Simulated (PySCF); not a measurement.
Structure elucidation problem

The spectra below were simulated for a compound CH$_{8}$F$_{2}$Si$_{3}$.

1H NMR (500 MHz, computed): δ 5.95 (m, 1H), 5.79 (m, 1H), 4.12 (m, 3H), 3.56 (m, 3H).

13C{1H} NMR (computed): δ 81.9 (CH).

Calculated, not measured (PySCF 2.14.0 with density-fitted response routines): NMR shieldings at PBE0/pcSseg-1/GIAO, GFN2-xTB structure. Non-relativistic, rapidly exchanging positions averaged, isolated molecule, a single conformation.

Chemical shifts δ = σref − σ; 1H (31.72 ppm) and 13C (186.93 ppm) vs TMS, all at this level.

Problem. Choose the structure that fits.
A. FC(F)[SiH]([SiH3])[SiH3]
B. F[C@@H]([SiH3])[Si@@H](F)[SiH3]
C. C[Si@](F)([SiH3])[SiH2]F

Solution. B. 

1. The formula gives 0 degrees of unsaturation.
2. Carbon types of the structure: 1 × CH, leaving 7 H on heteroatoms.
3. δC 81.9: sp3 CH bonded to F and 2 Si; the inductive effect lowers its shielding.
4. δH 5.95: hydrogen on a silicon bonded to C, F, Si.
5. δH 5.79: hydrogen on an sp3 CH bonded to F and 2 Si; its carbon carries F, hence the downfield position.
6. δH 4.12: hydrogen on a silicon bonded to C.
7. δH 3.56: hydrogen on a silicon bonded to Si.

The others: FC(F)[SiH]([SiH3])[SiH3] would give 3 signals for carbon-bound and other non-exchanging H, not 4; C[Si@](F)([SiH3])[SiH2]F has carbons computed at 5.0, with a different DEPT pattern.

Splittings by 19F in the carbon and heteronuclear signals aren't shown, as no couplings were computed. Shifts are as computed. Against solution values, carbons near 30 ppm lie about +3 ppm off and those near 130 ppm about +5 ppm. Of 1211 compounds with measured shifts, 218 miss one by over three times the rms of a fit or turn the order of signals round; such compounds aren't used in these exercises. Multiplicities follow the n + 1 count of equivalent neighbours, as no J values were calculated; m marks all less simple cases, F and P coupling included.

Time and hardware: 3 timed runs behind this (PBE0/pcSseg-1 NMR shielding; inputs of 14 atoms) took 18 to 35 s of wall time each, on one thread of Arm Neoverse N1 or Arm Neoverse V2. The hosts were shared with other jobs.
